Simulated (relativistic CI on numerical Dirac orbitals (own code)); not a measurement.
**Inner-shell lines of Tb XL**

Calculated at this level of theory: Dirac-Coulomb-Breit CI, separate exchange-only KLI orbitals for each configuration, a model potential for QED, unscaled Slater integrals (own radial code, finite nucleus).

Configuration list (outside the closed core 2s2 2p6 3s2 3p6): 1s²3d⁸, 1s3d⁸4p. Levels of other configurations are missing.

The table holds the strongest lines. The upper levels have an inner-shell vacancy. Auger decay, open to those above the ionisation limit, is not computed, and radiative decays to configurations outside the model are missing too. Absolute energies can be off by a few tenths of a per cent, so close lines can change order. LS names give the leading component, which can be well under half, for lower levels too. Brackets number the levels in order of energy.

| λ (Å) | Upper | Lower | A (s⁻¹) | gA (s⁻¹) |
| --- | --- | --- | --- | --- |
| 0.237716 | 1s3d⁸4p ⁵D°4 [10] | 1s²3d⁸ ³F4 [1] | 2.33e+14 | 2.10e+15 |
| 0.237713 | 1s3d⁸4p ³G°5 [11] | 1s²3d⁸ ³F4 [1] | 3.82e+14 | 4.20e+15 |
| 0.237712 | 1s3d⁸4p ³D°3 [15] | 1s²3d⁸ ¹D2 [2] | 3.69e+14 | 2.58e+15 |
| 0.23771 | 1s3d⁸4p ³D°3 [12] | 1s²3d⁸ ³F4 [1] | 4.06e+14 | 2.84e+15 |
| 0.237705 | 1s3d⁸4p ³H°5 [30] | 1s²3d⁸ ¹G4 [7] | 3.98e+14 | 4.38e+15 |
| 0.237702 | 1s3d⁸4p ⁵G°4 [20] | 1s²3d⁸ ³F3 [4] | 3.79e+14 | 3.41e+15 |
| 0.237699 | 1s3d⁸4p ⁵D°3 [21] | 1s²3d⁸ ³F3 [4] | 2.76e+14 | 1.93e+15 |
| 0.237696 | 1s3d⁸4p ³D°3 [25] | 1s²3d⁸ ³P2 [5] | 3.57e+14 | 2.50e+15 |
| 0.237696 | 1s3d⁸4p ³F°4 [31] | 1s²3d⁸ ¹G4 [7] | 2.62e+14 | 2.36e+15 |
| 0.237692 | 1s3d⁸4p ³G°3 [52] | 1s²3d⁸ ³F2 [8] | 3.74e+14 | 2.62e+15 |
| 0.237685 | 1s3d⁸4p ³G°3 [35] | 1s²3d⁸ ¹G4 [7] | 4.14e+14 | 2.89e+15 |
| 0.23744 | 1s3d⁸4p ³G°5 [39] | 1s²3d⁸ ³F4 [1] | 8.29e+14 | 9.12e+15 |
| 0.237436 | 1s3d⁸4p ³F°3 [77] | 1s²3d⁸ ¹G4 [7] | 3.90e+14 | 2.73e+15 |
| 0.237432 | 1s3d⁸4p ³P°2 [49] | 1s²3d⁸ ¹D2 [2] | 5.93e+14 | 2.97e+15 |
| 0.237431 | 1s3d⁸4p ³F°4 [42] | 1s²3d⁸ ³F4 [1] | 7.63e+14 | 6.87e+15 |
| 0.23743 | 1s3d⁸4p ³H°5 [80] | 1s²3d⁸ ¹G4 [7] | 4.12e+14 | 4.53e+15 |
| 0.23743 | 1s3d⁸4p ³D°3 [50] | 1s²3d⁸ ¹D2 [2] | 7.34e+14 | 5.14e+15 |
| 0.237429 | 1s3d⁸4p ³D°3 [43] | 1s²3d⁸ ³F4 [1] | 6.34e+14 | 4.44e+15 |
| 0.237428 | 1s3d⁸4p ¹P°1 [57] | 1s²3d⁸ ³P0 [3] | 7.98e+14 | 2.39e+15 |
| 0.237426 | 1s3d⁸4p ¹P°1 [51] | 1s²3d⁸ ¹D2 [2] | 7.70e+14 | 2.31e+15 |
| 0.237425 | 1s3d⁸4p ³G°4 [62] | 1s²3d⁸ ³F3 [4] | 8.00e+14 | 7.20e+15 |
| 0.237425 | 1s3d⁸4p ³P°2 [74] | 1s²3d⁸ ³P2 [5] | 5.71e+14 | 2.86e+15 |
| 0.237424 | 1s3d⁸4p ³D°3 [75] | 1s²3d⁸ ³P2 [5] | 6.47e+14 | 4.53e+15 |
| 0.237422 | 1s3d⁸4p ³G°5 [84] | 1s²3d⁸ ¹G4 [7] | 4.05e+14 | 4.46e+15 |
| 0.237422 | 1s3d⁸4p ³D°2 [64] | 1s²3d⁸ ³F3 [4] | 7.26e+14 | 3.63e+15 |
| 0.23742 | 1s3d⁸4p ³F°3 [65] | 1s²3d⁸ ³F3 [4] | 6.78e+14 | 4.75e+15 |
| 0.237417 | 1s3d⁸4p ³D°1 [76] | 1s²3d⁸ ³P2 [5] | 7.26e+14 | 2.18e+15 |
| 0.237417 | 1s3d⁸4p ³D°2 [85] | 1s²3d⁸ ³P1 [6] | 6.28e+14 | 3.14e+15 |
| 0.237417 | 1s3d⁸4p ³G°3 [87] | 1s²3d⁸ ¹G4 [7] | 3.83e+14 | 2.68e+15 |
| 0.237412 | 1s3d⁸4p ³S°1 [88] | 1s²3d⁸ ³P1 [6] | 7.80e+14 | 2.34e+15 |
| 0.237411 | 1s3d⁸4p ³D°1 [95] | 1s²3d⁸ ³F2 [8] | 6.79e+14 | 2.04e+15 |
| 0.23741 | 1s3d⁸4p ³F°2 [96] | 1s²3d⁸ ³F2 [8] | 6.87e+14 | 3.44e+15 |
| 0.237407 | 1s3d⁸4p ¹P°1 [99] | 1s²3d⁸ ¹S0 [9] | 8.23e+14 | 2.47e+15 |
| 0.237406 | 1s3d⁸4p ³G°3 [97] | 1s²3d⁸ ³F2 [8] | 7.72e+14 | 5.40e+15 |
| 0.237406 | 1s3d⁸4p ¹G°4 [89] | 1s²3d⁸ ¹G4 [7] | 6.90e+14 | 6.21e+15 |

The calculation behind this needed 0.13 s of wall time on one thread (processor not recorded).
